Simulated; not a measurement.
The numbers below are computed, except where a source is named.
Species: Mg+. Configuration: [He] 2s2 2p4 3s1 4s2 (not the ground configuration). Code: a radial shooting solver on a logarithmic mesh with Libxc functionals. Model: non-relativistic Kohn-Sham, PBEsol, spin-unpolarised, spherical densities, point nucleus.

Radial electron density D(r) = 4 pi r^2 rho(r):

r (bohr)  D(r) (e/bohr)
0.01038           1.168
0.01352           1.836
0.01747           2.788
0.02274           4.166
0.02938           5.931
0.03825           8.138
0.04941           10.41
0.06434           12.41
0.08378           13.35
0.1082            12.73
0.1409            10.59
0.182             8.091
0.237             6.706
0.3062            7.332
0.3987            8.987
0.5192            9.413
0.6707            7.485
0.8733            4.239
1.128             1.922
1.469             1.056
1.897            0.7684
2.471            0.3970
3.217            0.3335
4.156            0.5576
5.411            0.4980
6.99             0.1814
9.102           0.02443
11.76          0.001217

D(r) has 3 maxima, at r = 0.0865, 0.479, 4.57 bohr, and minima at 0.247, 2.90 bohr, inside which lie 2.21, 9.05 electrons.

Time and hardware: the run behind this took 0.07 s on one thread (processor not recorded).
